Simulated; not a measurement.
The numbers below are computed, except where a source is named.
Coulomb parameter of the 5f shell of the americium ion Am2+ in the model configuration [Rn] 5f6 7s1, as a second difference U = [E(n + 1) + E(n - 1) - 2 E(n)] / (1)^2 with all orbitals relaxed. "Bare": the charge of the atom changes with n. "Screened": the 7s shell takes up the change at fixed total charge, which measures U(5f,5f) + U(7s,7s) - 2 U(5f,7s). Code: a radial shooting solver on a logarithmic mesh with Libxc functionals. Model: Dirac Kohn-Sham, PBE, spin-unpolarised, spherical densities, finite nucleus; open shells are shared between the two j in proportion to 2j + 1; Fermi nuclear charge, rms radius 5.9048 fm.

| case | configuration | E - E(n) (eV) |
|---|---|---|
| start | [Rn] 5f6 7s1 | 0.000 |
| bare +1 | [Rn] 5f7 7s1 | -14.692 |
| bare -1 | [Rn] 5f5 7s1 | 28.020 |
| screened +1 | [Rn] 5f7 | -2.823 |
| screened -1 | [Rn] 5f5 7s2 | 6.643 |

U(bare) = 13.329 eV, U(screened by 7s) = 3.820 eV.

Cost: 5 timed runs behind this took 0.21 s of wall time each, on one thread (processor not recorded).
